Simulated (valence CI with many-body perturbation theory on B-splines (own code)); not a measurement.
# Mt28+: electric-dipole lines

Computed by configuration interaction combined with many-body perturbation theory (CI+MBPT): three valence electrons over a frozen Dirac-Fock core [Xe] 4f14 5d10, radial functions for each j: 7 s, 7 p, 7 d, 7 f, 4 g, 2 h, with the one-electron correlation potential Σ1, the two-electron term Σ2, the three-electron term Σ3, Breit, model QED; selected CI, second order for the rest, scaled by the run's own slope (own B-spline code, finite nucleus).

The last digits are not significant, and no measured levels were compared; by estimate large intervals hold to a few tenths of a per cent, small ones and those within an open d or f shell to about a per cent. Excitations out of the core, of the other parity, are not computed and may begin above about 150 eV (a cautious bound); beyond it only levels of the ground parity were kept, without lifetimes. The start configuration was taken from a lighter ion of the sequence.

Lines 1 to 50 of 563 in falling wavelength, among levels below 1208700 cm⁻¹, chosen from the strongest by gf and those to the six lowest levels. Wavelengths and rates use the calculated energies. Electric multipoles are in the length gauge, E1 and E2 with the static RPA response of the core. Weak lines are less certain than strong ones. Lines between different terms over intervals too small for the method are left out, as are lines whose strength nearly cancels. Where a level lies close to another of its J and parity, the split of strength between their lines is uncertain. The highest levels of a list are the least certain.

Levels are named by their leading jj configuration (3d3/2^4 stands for four electrons in 3d with j = 3/2), which in mixed levels can hold well under half, so a name can repeat and another be missing. Letters in brackets count levels of one name in rising energy.

| λ vac (nm) | Upper | Lower | A (s⁻¹) | S (a.u.) with core polarisation | S without |
| --- | --- | --- | --- | --- | --- |
| 432.5 | (5f5/2^2 6s) J=3/2 | (5f5/2^3) J=5/2 | 1.79e+03 | 2.86e-04 | 4.20e-04 |
| 258.1 | (5f5/2^2 6s) J=3/2 | (5f5/2^3) J=3/2 | 8.36e+03 | 2.84e-04 | 4.20e-04 |
| 219.4 | (5f5/2^2 6s) J=5/2 | (5f5/2^3) J=3/2 | 2.95e+04 | 9.21e-04 | 1.37e-03 |
| 175.4 | (5f5/2^2 6s) J=9/2 | (5f5/2^3) J=9/2 | 6.15e+03 | 1.64e-04 | 2.45e-04 |
| 168.5 | (5f5/2 5f7/2 6s) J=9/2 [a] | (5f5/2^2 5f7/2) J=11/2 [a] | 4.69e+03 | 1.11e-04 | 1.63e-04 |
| 127.3 | (5f5/2^2 5f7/2) J=7/2 [c] | (5f5/2^2 6s) J=9/2 | 9.77e+03 | 7.95e-05 | 1.21e-04 |
| 119.0 | (5f5/2 5f7/2^2) J=9/2 [b] | (5f5/2^2 6s) J=9/2 | 8.75e+03 | 7.27e-05 | 1.08e-04 |
| 105.0 | (5f5/2 5f7/2 6s) J=5/2 [a] | (5f5/2^3) J=3/2 | 4.04e+04 | 1.38e-04 | 2.10e-04 |
| 102.8 | (5f5/2 5f7/2 6s) J=3/2 [a] | (5f5/2^3) J=5/2 | 5.43e+04 | 1.16e-04 | 1.73e-04 |
| 92.28 | (5f5/2 5f7/2 6s) J=3/2 [b] | (5f5/2^3) J=5/2 | 9.17e+04 | 1.42e-04 | 2.11e-04 |
| 89.97 | (5f5/2 5f7/2 6s) J=7/2 [a] | (5f5/2^3) J=9/2 | 2.59e+04 | 7.44e-05 | 1.11e-04 |
| 88.95 | (5f5/2 5f7/2^2) J=7/2 [b] | (5f5/2^2 6s) J=9/2 | 3.68e+04 | 1.02e-04 | 1.54e-04 |
| 84.06 | (5f5/2 5f7/2 6s) J=9/2 [b] | (5f5/2^3) J=9/2 | 9.98e+04 | 2.93e-04 | 4.37e-04 |
| 82.52 | (5f5/2 5f7/2^2) J=7/2 [c] | (5f5/2^2 6s) J=9/2 | 2.99e+05 | 6.63e-04 | 9.90e-04 |
| 80.88 | (5f5/2 5f7/2 6s) J=7/2 [b] | (5f5/2^3) J=9/2 | 1.44e+05 | 3.00e-04 | 4.44e-04 |
| 80.65 | (5f5/2 5f7/2 6s) J=3/2 [b] | (5f5/2^3) J=3/2 | 1.97e+05 | 2.04e-04 | 3.07e-04 |
| 77.59 | (5f5/2 5f7/2^2) J=7/2 [d] | (5f5/2^2 6s) J=9/2 | 5.86e+04 | 1.08e-04 | 1.64e-04 |
| 76.78 | (5f5/2 5f7/2^2) J=7/2 [c] | (5f5/2^2 6s) J=7/2 | 3.48e+04 | 6.22e-05 | 9.43e-05 |
| 74.92 | (5f5/2 5f7/2 6s) J=1/2 | (5f5/2^3) J=3/2 | 1.97e+05 | 8.17e-05 | 1.18e-04 |
| 74.73 | (5f7/2^2 6s) J=11/2 | (5f5/2^2 5f7/2) J=11/2 [a] | 3.18e+04 | 7.87e-05 | 1.17e-04 |
| 51.58 | (5f7/2^3) J=7/2 | (5f5/2^2 6s) J=9/2 | 2.87e+05 | 1.56e-04 | 2.31e-04 |
| 49.28 | (5f7/2^3) J=7/2 | (5f5/2^2 6s) J=7/2 | 6.10e+04 | 2.88e-05 | 4.34e-05 |
| 30.23 | (5f5/2 6p1/2 6p3/2) J=5/2 [a] | (5f5/2 6s 6p3/2) J=3/2 [b] | 5.20e+08 | 4.25e-02 | 6.37e-02 |
| 29.76 | (5f5/2 6p1/2 6p3/2) J=5/2 [a] | (5f5/2 6s 6p3/2) J=7/2 [b] | 5.32e+08 | 4.15e-02 | 6.19e-02 |
| 29.65 | (5f5/2 6s 6p1/2) J=5/2 [a] | (5f5/2 6s^2) J=5/2 | 5.54e+08 | 4.27e-02 | 6.37e-02 |
| 29.31 | (5f5/2 6p1/2 6p3/2) J=3/2 [a] | (5f5/2 6s 6p3/2) J=3/2 [b] | 6.43e+08 | 3.20e-02 | 4.77e-02 |
| 29.16 | (5f7/2 6p1/2 6p3/2) J=7/2 [a] | (5f7/2 6s 6p3/2) J=9/2 [b] | 4.49e+08 | 4.40e-02 | 6.61e-02 |
| 28.93 | (5f7/2 6p1/2 6p3/2) J=9/2 [a] | (5f7/2 6s 6p3/2) J=9/2 [b] | 1.76e+09 | 2.11e-01 | 3.16e-01 |
| 28.92 | (5f7/2 6p1/2 6p3/2) J=7/2 [b] | (5f7/2 6s 6p3/2) J=5/2 [b] | 9.40e+08 | 8.98e-02 | 1.38e-01 |
| 28.85 | (5f5/2 6p1/2 6p3/2) J=7/2 [a] | (5f5/2 6s 6p3/2) J=5/2 [b] | 2.14e+09 | 2.03e-01 | 3.09e-01 |
| 28.80 | (5f5/2 5f7/2 6p1/2) J=7/2 [a] | (5f5/2 5f7/2 6s) J=5/2 [b] | 4.99e+08 | 4.71e-02 | 6.96e-02 |
| 28.80 | (5f5/2 6p1/2 6p3/2) J=5/2 [b] | (5f5/2 6s 6p3/2) J=3/2 [b] | 7.32e+08 | 5.18e-02 | 7.98e-02 |
| 28.65 | (5f5/2 5f7/2 6p1/2) J=3/2 [a] | (5f5/2 5f7/2 6s) J=1/2 | 9.14e+08 | 4.25e-02 | 6.28e-02 |
| 28.46 | (5f7/2 6p1/2 6p3/2) J=7/2 [a] | (5f7/2 6s 6p3/2) J=7/2 [b] | 7.55e+08 | 6.87e-02 | 1.04e-01 |
| 28.33 | (5f7/2 6p1/2 6p3/2) J=9/2 [b] | (5f7/2 6s 6p3/2) J=9/2 [b] | 1.15e+09 | 1.29e-01 | 1.99e-01 |
| 28.32 | (5f5/2 6p1/2 6p3/2) J=9/2 | (5f5/2 6s 6p3/2) J=7/2 [b] | 4.51e+09 | 5.06e-01 | 7.71e-01 |
| 28.26 | (5f7/2 6p1/2 6p3/2) J=5/2 [a] | (5f7/2 6s 6p3/2) J=7/2 [b] | 1.75e+09 | 1.17e-01 | 1.77e-01 |
| 28.24 | (5f7/2 6p1/2 6p3/2) J=9/2 [a] | (5f7/2 6s 6p3/2) J=7/2 [b] | 5.57e+08 | 6.19e-02 | 9.18e-02 |
| 28.05 | (5f5/2 5f7/2 6p1/2) J=1/2 | (5f5/2 5f7/2 6s) J=1/2 | 1.74e+09 | 3.79e-02 | 5.61e-02 |
| 27.97 | (5f5/2 5f7/2 6p1/2) J=9/2 [a] | (5f5/2 5f7/2 6s) J=7/2 [b] | 1.82e+09 | 1.97e-01 | 2.90e-01 |
| 27.97 | (5f5/2 6p1/2 6p3/2) J=3/2 [a] | (5f5/2 6s 6p3/2) J=5/2 [b] | 2.36e+09 | 1.02e-01 | 1.52e-01 |
| 27.95 | (5f5/2 6p1/2 6p3/2) J=3/2 [b] | (5f5/2 6s 6p3/2) J=3/2 [b] | 3.47e+09 | 1.50e-01 | 2.28e-01 |
| 27.92 | (5f7/2 6p1/2 6p3/2) J=11/2 | (5f7/2 6s 6p3/2) J=9/2 [b] | 4.85e+09 | 6.25e-01 | 9.51e-01 |
| 27.85 | (5f5/2 6p1/2 6p3/2) J=7/2 [b] | (5f5/2 6s 6p3/2) J=7/2 [b] | 2.97e+09 | 2.53e-01 | 3.83e-01 |
| 27.77 | (5f5/2^2 6p1/2) J=9/2 | (5f5/2^2 6s) J=9/2 | 5.77e+09 | 6.10e-01 | 9.01e-01 |
| 27.77 | (5f7/2 6s 6p1/2) J=9/2 | (5f5/2 5f7/2^2) J=7/2 [d] | 3.38e+09 | 3.57e-01 | 5.30e-01 |
| 27.77 | (5f7/2 6p1/2 6p3/2) J=7/2 [b] | (5f7/2 6s 6p3/2) J=7/2 [b] | 2.34e+09 | 1.98e-01 | 3.04e-01 |
| 27.70 | (5f5/2 6s 6p1/2) J=7/2 | (5f5/2 6s^2) J=5/2 | 6.53e+09 | 5.48e-01 | 8.14e-01 |
| 27.66 | (5f7/2 6p1/2 6p3/2) J=9/2 [b] | (5f7/2 6s 6p3/2) J=7/2 [b] | 3.64e+09 | 3.80e-01 | 5.78e-01 |
| 27.66 | (5f5/2 5f7/2 6p1/2) J=11/2 [a] | (5f5/2 5f7/2 6s) J=9/2 [b] | 2.79e+09 | 3.50e-01 | 5.15e-01 |

Time and hardware: the calculation behind this took 81 s of wall time on one thread of Intel Xeon at 2.3 GHz. The host was shared, so the time is rough.
